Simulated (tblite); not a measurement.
Compound: C₅H₁₂Si.
SMILES with atom numbers: `[SiH3:1][CH2:2][CH:3]1[CH2:4][CH2:5][CH2:6]1` (hydrogens: H7, H8, H9 on Si1; H10, H11 on C2; H12 on C3; H13, H14 on C4; H15, H16 on C5; H17, H18 on C6)

Structure used (GFN2-xTB), in Å, numbered top down from 1:
```
atom  x, y, z in Å
Si1    2.613   -0.038   -0.040
C2     0.957   -0.652    0.665
C3    -0.219   -0.411   -0.265
C4    -1.626   -0.725    0.285
C5    -2.113    0.640   -0.222
C6    -0.655    1.049   -0.481
H7     2.876   -0.712   -1.314
H8     3.678   -0.352    0.914
H9     2.567    1.409   -0.259
H10    0.757   -0.163    1.622
H11    1.024   -1.723    0.873
H12   -0.045   -0.921   -1.216
H13   -2.123   -1.598   -0.135
H14   -1.640   -0.801    1.371
H15   -2.699    0.566   -1.136
H16   -2.658    1.249    0.497
H17   -0.441    1.477   -1.458
H18   -0.262    1.713    0.288
```

Computed with GFN2-xTB (tblite): harmonic, unscaled wavenumbers at the GFN2-xTB geometry, gas phase. Against measured fundamentals such values can be off by several per cent, at times by over 20. Modes of hydrogen on silicon can be 10 to 20 % off. One conformer, not necessarily the lowest.

Harmonic wavenumbers (cm⁻¹): 76.8, 83.3, 115.6, 166.6, 331.5, 386.4, 508.4, 532.2, 675.4, 753.6, 774.7, 791.7, 794.9, 798.3, 812.6, 825.3, 922.3, 993.5, 1028.1, 1037.2, 1041.2, 1078.0, 1154.5, 1180.0, 1186.7, 1216.4, 1235.5, 1246.7, 1255.7, 1261.0, 1278.8, 1344.0, 1475.2, 1476.9, 1483.6, 1497.6, 2254.7, 2257.0, 2262.8, 2948.3, 2956.3, 2969.4, 2990.5, 2997.7, 3007.1, 3010.0, 3014.0, 3018.4.

A = 7221, B = 1431, C = 1286 MHz; mass 100.071 u (most abundant isotopes); point group C1, symmetry number 1.

Task: What is the zero-point energy?

Result: Half the sum of the wavenumbers: 33253 cm⁻¹ = 397.80 kJ/mol.

Task: Give the ideal-gas entropy at 298.15 K and 1 bar in the rigid-rotor, harmonic-oscillator model (classical rotation).

Result: Translation 166.30, rotation 115.41, vibration 82.43: S = 364.1 J/(mol K).

Task: And Cp and H(298.15 K) − H(0)?

Result: Cp = 130.08 J/(mol K), of which vibrations give 96.82 (their classical limit is 48 R = 399.1); H(298.15 K) − H(0) = 23.20 kJ/mol without the zero-point energy, 13.29 from vibrations.

Task: Blend soft modes into free rotors: weight 1/[1 + (100 cm⁻¹/ν̃)⁴] for the oscillator and the rest for a rotor with moment μB/(μ + B), μ = h/(8π²ν), B = 10⁻⁴⁴ kg m². What vibrational entropy results?

Result: 76.87 J/(mol K) in place of 82.43, which changes −T·S at 298.15 K by +1.66 kJ/mol.

Task: How do the functions run with temperature in this model?

Result: 
```json
{"T (K)": "150", "S (J/(mol K))": "297.0", "Cp (J/(mol K))": "75.6", "H − H(0) (kJ/mol)": "8.26", "G − H(0) (kJ/mol)": "-36.29", "ln q(vib)": "1.96"}
{"T (K)": "250", "S (J/(mol K))": "343.1", "Cp (J/(mol K))": "110.0", "H − H(0) (kJ/mol)": "17.43", "G − H(0) (kJ/mol)": "-68.34", "ln q(vib)": "3.70"}
{"T (K)": "400", "S (J/(mol K))": "408.3", "Cp (J/(mol K))": "172.3", "H − H(0) (kJ/mol)": "38.63", "G − H(0) (kJ/mol)": "-124.71", "ln q(vib)": "6.44"}
{"T (K)": "600", "S (J/(mol K))": "491.6", "Cp (J/(mol K))": "238.7", "H − H(0) (kJ/mol)": "80.14", "G − H(0) (kJ/mol)": "-214.81", "ln q(vib)": "10.38"}
{"T (K)": "900", "S (J/(mol K))": "601.6", "Cp (J/(mol K))": "302.8", "H − H(0) (kJ/mol)": "162.18", "G − H(0) (kJ/mol)": "-379.25", "ln q(vib)": "16.38"}
```

q(vib) and H(0) count from the zero-point level.

Hindered rotation and anharmonicity are outside this model. Other conformers, if any are populated, would add a mixing term that is left out. The structure is chiral; the term R ln 2 for an equal mix with its mirror image is left out.
